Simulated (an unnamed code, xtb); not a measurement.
Two isomers of C3H6O3SSi

We compare X, `CC(=S)OC(=O)O[SiH3]`, a singlet, with Y, `O=C1O[SiH2][C@H](CS)O1`, a singlet. Both are isolated molecules in the gas phase, relaxed with r2SCAN-D4/def2-SVP; the shapes shown needn't be the lowest conformers.

X (Å):

```xyz
14

C    -1.4749   -2.3391   -0.6384
C    -1.3963   -1.5183   -1.8837
C    -2.2360    0.4489   -0.7625
O    -1.4967   -0.1472   -1.7334
O    -3.0632   -0.0837   -0.0657
O    -1.9253    1.7364   -0.7377
S    -1.1259   -2.0874   -3.3791
Si   -2.7819    2.7535    0.3601
H    -0.9078   -1.8710    0.1828
H    -2.5196   -2.4049   -0.2964
H    -1.0896   -3.3436   -0.8447
H    -2.1893    4.0881    0.1044
H    -2.5208    2.3028    1.7508
H    -4.2288    2.7257    0.0295
```

Y (Å):

```xyz
14

C     0.9968   -2.3342    1.0849
C    -0.1545   -0.3885    0.2770
C     0.5168    0.8757   -0.2427
O     1.6751   -2.9381    1.8543
O     0.4614   -2.8595   -0.0468
O     0.6799   -1.0176    1.2706
S    -0.5464    1.6489   -1.5243
Si   -0.4063   -1.7611   -1.0197
H     0.3160   -1.5514   -2.3024
H    -1.7919   -2.2399   -1.2407
H    -1.1073   -0.1143    0.7652
H     0.6513    1.6134    0.5637
H     1.5115    0.6618   -0.6623
H     0.0972    1.1352   -2.5949
```

Quicker runs give these differences E(Y) − E(X): GFN2-xTB −0.5 kcal/mol; HF/STO-3G −32.6 kcal/mol (at GFN2-xTB geometries); r2SCAN-D4/def2-SVP//GFN2-xTB −7.1 kcal/mol.

**Question.** Estimate E(Y) − E(X) at the level CCSD(T)/def2-SVP + ΔMP2/def2-TZVPP.

**Answer.** Calculated at CCSD(T)/def2-SVP + ΔMP2/def2-TZVPP: E(Y) − E(X) = −10.2 kcal/mol, so structure Y lies lower.

Level by level:

| level | geometry | E(Y) − E(X) (kcal/mol) | departure from the last row (kcal/mol) | job, with rough time for the two |
| --- | --- | --- | --- | --- |
| GFN2-xTB | GFN2-xTB | −0.5 | +9.7 | optimisation |
| HF/STO-3G | GFN2-xTB | −32.6 | −22.4 | single point, 0.5 s |
| r2SCAN-D4/def2-SVP//GFN2-xTB | GFN2-xTB | −7.1 | +3.1 | single point, 4.4 s |
| r2SCAN-D4/def2-SVP | r2SCAN-D4/def2-SVP | −7.6 | +2.6 | optimisation, 75 s |
| HF/def2-SVP | r2SCAN-D4/def2-SVP | −6.6 | +3.6 | part of the CCSD(T) run |
| MP2/def2-SVP | r2SCAN-D4/def2-SVP | −5.7 | +4.5 | part of the CCSD(T) run |
| CCSD(T)/def2-SVP | r2SCAN-D4/def2-SVP | −5.4 | +4.7 | single point |
| CCSD(T)/def2-SVP + ΔMP2/def2-TZVPP | r2SCAN-D4/def2-SVP | −10.2 |  | single point, 1.8 min |

As drawn, Y has 1 C–Si, 1 C–S, 1 S–H in place of 1 C=S, 1 Si–H. Structure X has no ring, Y a 5-membered ring.

None of the levels shown reverses the order. The largest departure from CCSD(T)/def2-SVP + ΔMP2/def2-TZVPP is that of HF/STO-3G, 22.4 kcal/mol. The last row adds to CCSD(T) the change of the MP2 difference between the two basis sets, here −4.7 kcal/mol, a large step that makes the value less sure.

With thermal terms from frequencies at re-optimised GFN2-xTB minima (ideal gas, soft modes damped towards free rotors, one conformer each, 298.15 K, 1 atm): the zero-point term adds +1.3 kcal/mol; ΔH is −9.7 and ΔG −7.7 kcal/mol.

The correlated steps freeze 16 core orbitals. Mirror images aren't counted in ΔG. Codes used: unnamed code, xtb 6.7.1; the last row on 4 threads of Arm Neoverse V2 on a shared host.
